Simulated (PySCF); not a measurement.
PySCF input file for BeH2, SMILES [BeH2], B3LYP/def2-TZVPD. Geometry: PBE-D3(BJ)/def2-TZVPD. The isomer is the one that the SMILES or the coordinates give; other isomers of the formula were not compared.

```python
import numpy as np
from pyscf import gto, scf, dft, lo
from pyscf.data import radii
from pyscf.prop.polarizability import rks as pol

mol = gto.M(
    atom='''
    Be    0.00000000    0.00000000    0.00000000
    H     0.00000000    0.00000000   -1.34125995
    H     0.00000000    0.00000000    1.34125995
    ''',
    basis='def2-TZVPD',
    charge=0,
    spin=0,
    symmetry=True,
    symmetry_subgroup='D2h',
    max_memory=1600,
    verbose=4,
)
mf = dft.RKS(mol, xc='b3lyp').density_fit(auxbasis='def2-universal-jkfit')
mf.grids.level = 3
mf.conv_tol = 1e-10
mf.max_cycle = 100
mf.kernel()
mf.analyze()

# [left out here: the lines that compute and print the populations, bond orders and multipoles]
```

Log of the run:

```
PySCF version 2.14.0

[INPUT] verbose = 4
[INPUT] num. atoms = 3
[INPUT] num. electrons = 6
[INPUT] charge = 0
[INPUT] spin (= nelec alpha-beta = 2S) = 0
[INPUT] symmetry True subgroup D2h
[INPUT] Mole.unit = angstrom
[INPUT] Symbol           X                Y                Z      unit          X                Y                Z       unit  Magmom
[INPUT]  1 Be     0.000000000000   0.000000000000   0.000000000000 AA    0.000000000000   0.000000000000   0.000000000000 Bohr   0.0
[INPUT]  2 H      0.000000000000   0.000000000000  -1.341259950000 AA    0.000000000000   0.000000000000  -2.534613967348 Bohr   0.0
[INPUT]  3 H      0.000000000000   0.000000000000   1.341259950000 AA    0.000000000000   0.000000000000   2.534613967348 Bohr   0.0

nuclear repulsion = 3.35356788430162
point group symmetry = Dooh, use subgroup D2h
symmetry origin: [0. 0. 0.]
symmetry axis x: [1. 0. 0.]
symmetry axis y: [0. 1. 0.]
symmetry axis z: [0. 0. 1.]
num. orbitals of irrep Ag = 12
num. orbitals of irrep B1g = 1
num. orbitals of irrep B2g = 3
num. orbitals of irrep B3g = 3
num. orbitals of irrep B1u = 9
num. orbitals of irrep B2u = 6
num. orbitals of irrep B3u = 6
number of shells = 20
number of NR pGTOs = 53
number of NR cGTOs = 40
basis = def2-TZVPD
ecp = {}


[settings echo left out]
init E= -15.7344712837827
HOMO (B1u) = -0.347095047791273  LUMO (B2u) = -0.0660022153115256  gap/eV = 7.64893
cycle= 1 E= -15.9164443239294  delta_E= -0.182  |g|= 0.114  |ddm|= 1.18
HOMO (B1u) = -0.300593483022686  LUMO (B3u) = -0.0366680620362549  gap/eV = 7.18178
cycle= 2 E= -15.9212352133317  delta_E= -0.00479  |g|= 0.0277  |ddm|= 0.198
HOMO (B1u) = -0.317823153003565  LUMO (B2u) = -0.0405236840789126  gap/eV = 7.54570
cycle= 3 E= -15.9216145491159  delta_E= -0.000379  |g|= 0.003  |ddm|= 0.0349
HOMO (B1u) = -0.317633057280838  LUMO (B3u) = -0.0407921764695409  gap/eV = 7.53322
cycle= 4 E= -15.9216179191554  delta_E= -3.37e-06  |g|= 0.000459  |ddm|= 0.00562
HOMO (B1u) = -0.317394931132131  LUMO (B3u) = -0.0406109918699583  gap/eV = 7.53167
cycle= 5 E= -15.9216180128727  delta_E= -9.37e-08  |g|= 1.4e-05  |ddm|= 0.00129
HOMO (B1u) = -0.317403403905671  LUMO (B2u) = -0.0406154132081981  gap/eV = 7.53178
cycle= 6 E= -15.9216180129696  delta_E= -9.69e-11  |g|= 4.73e-07  |ddm|= 4.09e-05
HOMO (B1u) = -0.317403350068912  LUMO (B2u) = -0.0406153157261886  gap/eV = 7.53179
Extra cycle  E= -15.9216180129697  delta_E= -6.39e-14  |g|= 1.25e-07  |ddm|= 2.3e-06
converged SCF energy = -15.9216180129697
**** SCF Summaries ****
Total Energy =                         -15.921618012969663
Nuclear Repulsion Energy =               3.353567884301623
One-electron Energy =                  -27.030588009856480
Two-electron Energy =                    7.755402112585196
Two-electron Coulomb Energy =           11.341713885610572
DFT Exchange-Correlation Energy =       -3.586311773025376
HOMO-LUMO gap [eV] =                     7.531786048216865
Wave-function symmetry = Ag
occupancy for each irrep:     Ag  B1g  B2g  B3g  B1u  B2u  B3u
                               2    0    0    0    1    0    0
**** MO energy ****
MO #1 (Ag #1), energy= -4.04004344531322 occ= 2
MO #2 (Ag #2), energy= -0.352867559802318 occ= 2
MO #3 (B1u #1), energy= -0.317403350068912 occ= 2
MO #4 (B2u #1), energy= -0.0406153157261886 occ= 0
MO #5 (B3u #1), energy= -0.0406153157261886 occ= 0
MO #6 (Ag #3), energy= 0.0234666067861253 occ= 0
MO #7 (B1u #2), energy= 0.0335077513545812 occ= 0
MO #8 (B2u #2), energy= 0.0619916386889735 occ= 0
MO #9 (B3u #2), energy= 0.061991638688974 occ= 0
MO #10 (Ag #4), energy= 0.0709153642081608 occ= 0
MO #11 (B2g #1), energy= 0.146067101427152 occ= 0
MO #12 (B3g #1), energy= 0.146067101427152 occ= 0
MO #13 (B1u #3), energy= 0.184866116663152 occ= 0
MO #14 (Ag #5), energy= 0.216327615617795 occ= 0
MO #15 (B1u #4), energy= 0.241923283692459 occ= 0
MO #16 (B2u #3), energy= 0.263197220475645 occ= 0
MO #17 (B3u #3), energy= 0.263197220475644 occ= 0
MO #18 (B2u #4), energy= 0.313870779150041 occ= 0
MO #19 (B3u #4), energy= 0.313870779150039 occ= 0
MO #20 (Ag #6), energy= 0.37547325676595 occ= 0
MO #21 (B1g #1), energy= 0.375473262995913 occ= 0
MO #22 (Ag #7), energy= 0.386952263120382 occ= 0
MO #23 (B2g #2), energy= 0.520943337003417 occ= 0
MO #24 (B3g #2), energy= 0.520943337003416 occ= 0
MO #25 (B1u #5), energy= 0.531435023855489 occ= 0
MO #26 (Ag #8), energy= 0.565852158166473 occ= 0
MO #27 (B1u #6), energy= 0.654782565041824 occ= 0
MO #28 (Ag #9), energy= 0.899767214570083 occ= 0
MO #29 (B2u #5), energy= 1.65197075144504 occ= 0
MO #30 (B3u #5), energy= 1.65197075144504 occ= 0
MO #31 (B2g #3), energy= 1.83855481827667 occ= 0
MO #32 (B3g #3), energy= 1.83855481827667 occ= 0
MO #33 (Ag #10), energy= 2.04695612013578 occ= 0
MO #34 (B1u #7), energy= 2.17537073835382 occ= 0
MO #35 (Ag #11), energy= 2.75642846173836 occ= 0
MO #36 (B1u #8), energy= 2.85688256160835 occ= 0
MO #37 (B2u #6), energy= 5.24360127576541 occ= 0
MO #38 (B3u #6), energy= 5.24360127576541 occ= 0
MO #39 (B1u #9), energy= 5.87994572799246 occ= 0
MO #40 (Ag #12), energy= 7.60971919147348 occ= 0
 ** Mulliken pop on meta-lowdin orthogonal AOs  **
 ** Mulliken pop  **
pop of  0 Be 1s           1.99981
pop of  0 Be 2s           0.89822
pop of  0 Be 3s           0.00385
pop of  0 Be 4s           0.00005
pop of  0 Be 5s           0.00009
pop of  0 Be 2px          0.00000
pop of  0 Be 2py          0.00000
pop of  0 Be 2pz          0.07278
pop of  0 Be 3px          0.00000
pop of  0 Be 3py          0.00000
pop of  0 Be 3pz          0.02226
pop of  0 Be 4px          0.00000
pop of  0 Be 4py          0.00000
pop of  0 Be 4pz          0.00186
pop of  0 Be 5px          0.00000
pop of  0 Be 5py          0.00000
pop of  0 Be 5pz          0.01036
pop of  0 Be 3dxy         0.00000
pop of  0 Be 3dyz         0.00000
pop of  0 Be 3dz^2        0.00092
pop of  0 Be 3dxz         0.00000
pop of  0 Be 3dx2-y2      0.00000
pop of  1 H 1s            1.46868
pop of  1 H 2s            0.00537
pop of  1 H 3s            0.00641
pop of  1 H 2px           0.00000
pop of  1 H 2py           0.00000
pop of  1 H 2pz           0.01090
pop of  1 H 3px           0.00000
pop of  1 H 3py           0.00000
pop of  1 H 3pz           0.00353
pop of  2 H 1s            1.46868
pop of  2 H 2s            0.00537
pop of  2 H 3s            0.00641
pop of  2 H 2px           0.00000
pop of  2 H 2py           0.00000
pop of  2 H 2pz           0.01090
pop of  2 H 3px           0.00000
pop of  2 H 3py           0.00000
pop of  2 H 3pz           0.00353
 [note: PySCF takes these on meta-Lowdin orbitals]
 ** Mulliken atomic charges  **
charge of    0Be =      0.98981
charge of    1H =     -0.49491
charge of    2H =     -0.49491
Dipole moment(X, Y, Z, Debye):  0.00000,  0.00000,  0.00000
Mulliken charges [-0.2293  0.1146  0.1146] spin [0. 0. 0.]
lowdin charges [ 0.2925 -0.1462 -0.1462] spin [0. 0. 0.]
meta_lowdin charges [ 0.9898 -0.4949 -0.4949] spin [0. 0. 0.]
IAO charges [ 1.1597 -0.5798 -0.5798] spin [0. 0. 0.]
bond order Be1-H2: Mayer 0.964, Wiberg (Lowdin) 0.994
bond order Be1-H3: Mayer 0.964, Wiberg (Lowdin) 0.994
bond order H2-H3: Mayer 0.051, Wiberg (Lowdin) 0.141
dipole / D [ 0.  0. -0.] traceless quadrupole (Buckingham) / D A [[ 2.6349  0.      0.    ]
 [ 0.      2.6349  0.    ]
 [ 0.      0.     -5.2699]]
ESP charges [ 0.6043 -0.3021 -0.3021]
Isotropic polarizability 20.7652586562
Polarizability anisotropy 1.03965951816
```

Self-consistency was reached.
